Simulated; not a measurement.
The numbers below are computed, except where a source is named.
The oxygen ion O3+, configuration [He] 2s2 2p1.

Code: a radial shooting solver on a logarithmic mesh with Libxc functionals. Model: non-relativistic Kohn-Sham, XLYP, spin-polarised, spherical densities, point nucleus; open shells are filled with parallel spins first.

Energy parts (hartree):
total: -71.27474
kinetic: 71.15197
electron-nucleus: -157.31573
Hartree: 21.69959
exchange-correlation: -6.81057

Orbitals (lengths in bohr, moments of r in powers of bohr; <r^-3> diverges for s and p1/2):
| orbital | occ. | eigenvalue (hartree) | <r^2> | <r^-3> |
|---|---|---|---|---|
| 1s up | 1 | -21.60601 | 0.05367 | - |
| 1s down | 1 | -21.56772 | 0.05347 | - |
| 2s up | 1 | -2.96412 | 1.119 | - |
| 2s down | 1 | -2.85721 | 1.149 | - |
| 2p up | 1 | -2.44135 | 1.023 | 8.607 |
| 2p down | 0 | -2.33073 | 1.064 | 8.418 |

The highest occupied level is 2p up at -66.433 eV. The spin density at the nucleus is -0.0237 e/bohr^3 (1s -0.3500, 2s 0.3263), a Fermi contact field of -1.24 T. Spin moment in Bohr magnetons: 1. Virial ratio -V/T = 2.00173. The electron density at the nucleus is 320.4 e/bohr^3. Summed over all electrons, <r^2> = 3.399 bohr^2, which gives a Langevin (diamagnetic) susceptibility term of -2.69 x 10^-6 cm^3/mol. The density falls to 0.001 e/bohr^3 at r = 2.34 bohr.

The calculation behind this took 0.08 s of wall time on one thread (processor not recorded).
